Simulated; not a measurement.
Values are calculated unless marked as measured or tabulated.
All-electron atom: the uranium ion U+ in [Rn] 5f1.5 7s2 7p1.5 (fractional occupations, a model configuration). Code: a radial shooting solver on a logarithmic mesh with Libxc functionals. Model: Dirac Kohn-Sham, PBE, spin-unpolarised, spherical densities, finite nucleus; open shells are shared between the two j in proportion to 2j + 1; Fermi nuclear charge, rms radius 5.8571 fm.

Normalised radial functions P(r) = r R(r) (large component), r in bohr:

r            6p1/2    6p3/2    5f7/2
0.0006411   0.0074   0.0006   0.0000
0.0008829   0.0099   0.0010   0.0000
0.001226    0.0133   0.0018   0.0000
0.001688    0.0181   0.0033   0.0000
0.002324    0.0248   0.0058   0.0000
0.003227    0.0347   0.0104   0.0000
0.004444    0.0484   0.0179   0.0000
0.00612     0.0675   0.0301   0.0000
0.008427    0.0932   0.0492   0.0001
0.0117      0.1256   0.0776   0.0002
0.01611     0.1586   0.1132   0.0006
0.02219     0.1803   0.1497   0.0019
0.0308      0.1668   0.1685   0.0058
0.04241     0.0901   0.1373   0.0161
0.05841    -0.0560   0.0301   0.0416
0.08044    -0.2112  -0.1310   0.0967
0.1117     -0.2313  -0.2316   0.1994
0.1538     -0.0066  -0.1124   0.3371
0.2118      0.2994   0.1875   0.4475
0.294       0.2714   0.3164   0.4042
0.4048     -0.1963  -0.0131   0.1151
0.5575     -0.5224  -0.4438  -0.3540
0.7678     -0.1412  -0.3244  -0.7751
1.066       0.6324   0.3634  -0.9247
1.468       0.9540   0.8646  -0.7790
2.021       0.6748   0.7722  -0.4900
2.806       0.2553   0.3694  -0.2222
3.864       0.0527   0.1003  -0.0732
5.321       0.0049   0.0133  -0.0151
7.328       0.0002   0.0007  -0.0016
10.17       0.0000   0.0000  -0.0001
14.01       0.0000   0.0000  0.0000

6p1/2: eigenvalue -45.331 eV, 4 radial nodes at r = 0.0523, 0.155, 0.360, 0.816 bohr, <r> = 1.59 bohr, 90 % of the charge inside 2.27 bohr. 6p3/2: eigenvalue -35.402 eV, 4 radial nodes at r = 0.0623, 0.175, 0.401, 0.909 bohr, <r> = 1.79 bohr, 90 % of the charge inside 2.56 bohr. 5f7/2: eigenvalue -19.352 eV, 1 radial node at r = 0.441 bohr, <r> = 1.34 bohr, 90 % of the charge inside 2.11 bohr.

The calculation behind this took 0.27 s of wall time on one thread (processor not recorded).
